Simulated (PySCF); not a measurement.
Choosing a molecule for a target property.

Each SMILES stands for a single optimised conformer of the isolated species, non-relativistic unless stated; the electronic structure was computed with PySCF and density fitting.

Dipoles, sizes and rotational constants follow the conformer. The torsions of the flexible species, by atom-mapped SMILES:
- `[O:1]=[CH:2][SiH2:3][CH2:4][C:5](=[O:6])[C:7]([F:8])([F:9])[F:10]`: O1–C2–Si3–C4 153°, C2–Si3–C4–C5 59°, Si3–C4–C5–O6 -80°, C4–C5–C7–F8 -56°
- `[CH3:1][O:2][C:3](=[O:4])[C@@:5]([SiH3:6])([C:7]#[N:8])[CH:9]=[O:10]`: C1–O2–C3–O4 2°, O2–C3–C5–Si6 -93°, C3–C5–C9–O10 -167°
- `[CH2:1]=[N:2][Si@:3]([Cl:4])([C:5]#[C:6][CH3:7])[N:8]([CH3:9])[CH3:10]`: C1–N2–Si3–Cl4 102°, N2–Si3–N8–C9 -39°
- `[CH:1]#[C:2][C:3](=[O:4])[O:5][Si@@H:6]([CH3:7])[NH:8][CH:9]=[O:10]`: C2–C3–O5–Si6 -178°, C3–O5–Si6–C7 -127°, O5–Si6–N8–C9 -179°, Si6–N8–C9–O10 1°
- `[CH2:1]=[N:2][Si@:3]([OH:4])([NH:5][CH3:6])[N:7]([CH3:8])[CH3:9]`: C1–N2–Si3–O4 20°, N2–Si3–N5–C6 64°, N2–Si3–N7–C8 -158°, H–O4–Si3–N2 -170°

(1) Wanted: HOMO energy between -8 eV and -6.3 eV (PBE0/pcSseg-1) and dipole moment below 3 D (PBE0/pcSseg-1), at GFN2-xTB geometries. Which candidate meets both?
A. `C=N[Si@](O)(NC)N(C)C`
B. `COC(=O)[C@@]([SiH3])(C#N)C=O`
C. `C=N[Si@](Cl)(C#CC)N(C)C`
D. `O=C[SiH2]CC(=O)C(F)(F)F`
E. `C#CC(=O)O[Si@@H](C)NC=O`

## Answers

(1) D. Computed values:
```
                     species  HOMO energy  dipole moment
COC(=O)[C@@]([SiH3])(C#N)C=O     -8.10 eV         4.86 D
     C#CC(=O)O[Si@@H](C)NC=O     -7.80 eV         3.13 D
     O=C[SiH2]CC(=O)C(F)(F)F     -7.28 eV         2.87 D
     C=N[Si@](Cl)(C#CC)N(C)C     -6.45 eV         3.34 D
        C=N[Si@](O)(NC)N(C)C     -6.14 eV         1.47 D
```

Run times: 5 timed runs behind this (PBE0/pcSseg-1 NMR shielding; inputs of 15 to 22 atoms) took 63 s to 1.8 min of wall time each (median 94 s), on one thread of Arm Neoverse N1 or Arm Neoverse V1. The hosts were shared with other jobs, which can slow a run.
